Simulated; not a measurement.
Reactions of `[F][GeH2][InH2]`.

Computed with an electronic-structure code on PBE0-D4/def2-TZVP structures; ΔE is electronic, products minus reactants. CBS: MP2 limit from def2 TZ/QZ plus the TZ coupled-cluster correction, frozen cores. This one scheme is used for every species, atoms too. Functionals use def2-TZVPP. Open shells (•) are unrestricted, without spin–orbit coupling. Spin–orbit coupling would lower the free atoms: a little for F; clearly for Ge; strongly for In. Elements past krypton have def2 core potentials. Bonds to Ge, In are less sure, by a few kJ/mol each and by 10 to 20 or more in all where they break to atoms, as the def2 sets lack core-valence functions. Scalar relativity is left out up to krypton. One conformer a species, not always the lowest.

```
                                                                reaction  B97M-V (kJ/mol)  CCSD(T)/CBS(def2) (kJ/mol)
                               `[F][GeH2][InH2]` → F• + Ge• + 4 H• + In•             1739                        1724
`[F][GeH2][InH2]` + tert-butylamine → `CC(C)(C)[NH][InH2]` + `[F][GeH3]`               20                          17
       `[F][GeH2][InH2]` + dimethylamine → `C[N](C)[InH2]` + `[F][GeH3]`               20                          19
                    `[F][GeH2][InH2]` + H₂O → `[OH][GeH2][F]` + `[InH3]`              -11                          11
             `[F][GeH2][InH2]` + acetylene → `C#[C][InH2]` + `[F][GeH3]`                8                          14
                              `[F][GeH2][InH2]` → `[GeH2]` + `[F][InH2]`              190                         188
                     `[F][GeH2][InH2]` + H–F → `[F][GeH2][F]` + `[InH3]`              -44                         -14
`[F][GeH2][InH2]` + `C[S][AlH][OH]` → `C[S][AlH][O][InH2]` + `[F][GeH3]`              -18                         -13
                            `[F][GeH2][InH2]` → `[F][GeH2]`• + `[InH2]`•              262                         281
                               `[F][GeH2][InH2]` → `[F][GeH]` + `[InH3]`              155                         165
```

Largest T1 diagnostic: 0.018, for `[InH2]`•.

Wall times of runs on species here (2 to 18 atoms): PBE0-D4/def2-TZVPP single point (20 runs), 0.15 to 6.5 s each on 2 to 4 threads, plus one NVIDIA H100 GPU for one of the runs; B97M-V/def2-TZVPP single point (20 runs), 0.45 to 16 s each on 2 to 4 threads, plus one NVIDIA H100 GPU for one of the runs; PBE0-D4/def2-TZVP relaxation (20 runs), 0.76 s to 3.1 min each on 2 to 4 threads, plus one NVIDIA H100 GPU for one of the runs; PBE0-D4/def2-TZVP vibrational analysis (19 runs), 0.8 s to 5.1 min each on 2 to 4 threads. They ran on various AMD EPYC, Arm Neoverse and Intel Xeon processors (where recorded). Some hosts and some GPUs were shared, so the times are rough. The program was a development build.
